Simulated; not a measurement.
Results of a calculation; reference values are marked as such.
All-electron atom: Zn15+ in [Ne] 3s2 3p3.

Code: a radial shooting solver on a logarithmic mesh with Libxc functionals. Model: Dirac Kohn-Sham, SOGGA, spin-unpolarised, spherical densities, point nucleus; open shells are shared between the two j in proportion to 2j + 1.

Energy parts (hartree):
| part | energy |
|---|---|
| total | -1683.20240 |
| kinetic | 1717.22336 |
| electron-nucleus | -3750.58448 |
| Hartree | 403.72669 |
| exchange-correlation | -53.56797 |

Orbitals (lengths in bohr, moments of r in powers of bohr; <r^-3> diverges for s and p1/2; r(90%) holds 90 % of the orbital's charge):
| orbital | occ. | eigenvalue (hartree) | <r^-3> | <r^2> | r(90%) |
|---|---|---|---|---|---|
| 1s1/2 | 2 | -369.1280 | - | 0.003409 | 0.0899 |
| 2s1/2 | 2 | -61.63335 | - | 0.05922 | 0.346 |
| 2p1/2 | 2 | -56.68264 | - | 0.04616 | 0.317 |
| 2p3/2 | 4 | -55.79379 | 779.6 | 0.04760 | 0.322 |
| 3s1/2 | 2 | -20.62981 | - | 0.3877 | 0.850 |
| 3p1/2 | 1 | -19.01549 | - | 0.3789 | 0.851 |
| 3p3/2 | 2 | -18.83685 | 157.8 | 0.3859 | 0.859 |

The highest occupied level is 3p3/2 at -512.58 eV. For comparison, the ionisation energy in NIST's Atomic Spectra Database is 540 eV (semi-empirical). In exact Kohn-Sham theory the highest level is minus the ionisation energy, but local and semilocal functionals leave it too shallow, through self-interaction and a potential that decays too fast; potentials with the right tail come closer.

Beside tabulated values, note that spin-unpolarised runs miss the spin-polarisation part of the exchange energy of open shells.

Run time: the calculation behind this took 0.07 s of wall time on one thread (processor not recorded).
